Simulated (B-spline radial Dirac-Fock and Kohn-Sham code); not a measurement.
**X-ray scattering factor of Pu²¹⁺**

System: plutonium as Pu²¹⁺ in the configuration [Xe] 4f14 5d5.

Input of the calculation (task.json; shells as n, l, electrons):

```json
{"items": [{
  "Z": 94,
  "q": 21,
  "cfg": [[1, 0, 2], [2, 0, 2], [2, 1, 6], [3, 0, 2], [3, 1, 6], [3, 2, 10], [4, 0, 2], [4, 1, 6], [4, 2, 10], [4, 3, 14], [5, 0, 2], [5, 1, 6], [5, 2, 5]],
  "A": 244,
  "rrms": 5.8948,
  "do": ["scatter"],
  "s": [0.0, 0.06, 0.08, 0.1, 0.13, 0.16, 0.2, 0.24, 0.31, 0.38, 0.48, 0.59, 0.74, 0.93, 1.16, 1.44, 1.8, 2.25, 2.81, 3.51, 4.38, 5.47, 6.83],
  "pz": [0, 0.1, 0.2, 0.3, 0.4, 0.5, 0.6, 0.8, 1.0, 1.2, 1.4, 1.6, 1.8, 2.0, 2.5, 3.0, 4.0, 5.0, 7.0, 10.0, 15.0, 20.0, 30.0, 40.0, 60.0, 100.0],
  "hv_scatter": [1000, 2000, 8047.8, 10000, 17479.3, 20000, 30000, 50000]
}]}
```

Launch: `python xray_run.py task.json out`

Level of theory: Dirac-Fock orbitals of the configuration average with a finite nucleus; a B-spline atomic structure program. f₀ is the Fourier transform of the spherical electron density, S the Waller-Hartree incoherent function, and s = sin θ/λ. The electron scattering factor follows from the Mott-Bethe formula f_e = 0.023934 Å⁻¹·(Z − f₀)/s².

```csv
s (Å⁻¹),f₀,S,f_e (Å)
0,73.000,0.000,–
0.06,72.689,0.260,141.683
0.08,72.449,0.459,80.594
0.1,72.143,0.712,52.313
0.13,71.563,1.184,31.775
0.16,70.847,1.758,21.647
0.2,69.693,2.660,14.544
0.24,68.335,3.688,10.664
0.31,65.557,5.696,7.084
0.38,62.404,7.839,5.237
0.48,57.573,10.933,3.784
0.59,52.248,14.235,2.871
0.74,45.599,18.497,2.115
0.93,38.664,23.426,1.531
1.16,32.215,28.464,1.099
1.44,26.215,33.375,0.782
1.8,20.550,38.640,0.543
2.25,16.188,44.312,0.368
2.81,13.312,50.115,0.245
3.51,10.791,55.292,0.162
4.38,8.059,59.446,0.107
5.47,5.890,62.894,0.070
6.83,4.692,65.753,0.046
```

f₀ starts at the number of electrons, 73, and has fallen to half at s ≈ 1.01 Å⁻¹. The sum of ⟨r²⟩ over the electrons is 11.77 bohr². For an ion f_e diverges as s goes to zero, because of the net charge.
